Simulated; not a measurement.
Values are calculated unless marked as measured or tabulated.
Ar V, configuration [Ne] 3s2 3p2.

Level of theory: scalar-relativistic Kohn-Sham, PBE, spin-polarised, spherical densities, finite nucleus; open shells are filled with parallel spins first; Fermi nuclear charge, rms radius 3.4274 fm (a radial shooting solver on a logarithmic mesh with Libxc functionals).

Energy parts (Ry):
part                       energy
total                 -1047.93458
kinetic                1053.71094
electron-nucleus      -2432.71185
Hartree                 388.91973
exchange-correlation    -57.85340

Orbitals (lengths in bohr, moments of r in powers of bohr):
orbital  occ.  eigenvalue (Ry)      <r^4>  <1/r>      <r>
1s up       1        -234.5596  0.0002522  17.69  0.08573
1s down     1        -234.5189  0.0002521  17.70  0.08571
2s up       1        -26.83377    0.07315  3.563   0.4129
2s down     1        -26.79514    0.07269  3.563   0.4127
2p up       3        -21.93369    0.06421  3.466   0.3749
2p down     3        -21.87967    0.06372  3.465   0.3748
3s up       1         -6.10908      4.892  1.113    1.251
3s down     1         -5.83828      5.063  1.112    1.257
3p up       2         -4.91979      6.663  1.021    1.330
3p down     0         -4.65825      7.066  1.015    1.343

The highest occupied level is 3p up at -66.937 eV. The density falls to 0.001 e/bohr^3 at r = 2.78 bohr.

Timing: the calculation behind this needed 0.15 s on one thread (processor not recorded).
